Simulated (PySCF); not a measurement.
Intended: HNB (linear, H on N), doublet (typed; the unrestricted solution is spin-contaminated), geometry from GFN2-xTB, CCSD/6-31G run with PySCF.

PySCF was given this input:
```python
from pyscf import gto, scf, cc

mol = gto.M(
    atom='''
B    -0.000000   -0.000000   -0.840644
N     0.000000    0.000000    0.401292
H     0.000000    0.000000    1.394176
''',
    basis='6-31g',
    charge=0,
    verbose=4,
)

mf = scf.UHF(mol)
mf.kernel()

mycc = cc.CCSD(mf)
mycc.kernel()
print('E(CCSD) = %.10f' % mycc.e_tot)
mf.analyze()
```

Output, abridged:

```
Traceback (most recent call last):
  File "input.py", line 3, in <module>
    mol = gto.M(
          ^^^^^^
  File "site-packages/pyscf/gto/mole.py", line 119, in M
  File "site-packages/pyscf/gto/mole.py", line 2604, in build
  File "site-packages/pyscf/gto/mole.py", line 2392, in nelec
RuntimeError: Electron number 13 and spin 0 are not consistent
Note mol.spin = 2S = Nalpha - Nbeta, not 2S+1
```

Problem. Diagnose this run.

Solution. spin was left out for an open shell. The program stops before any SCF cycle: `RuntimeError: Electron number 13 and spin 0 are not consistent`. Mend: spin=1.
```diff
     charge=0,
+    spin=1,
 )
```
The mended run converges to -79.78806 Eh.
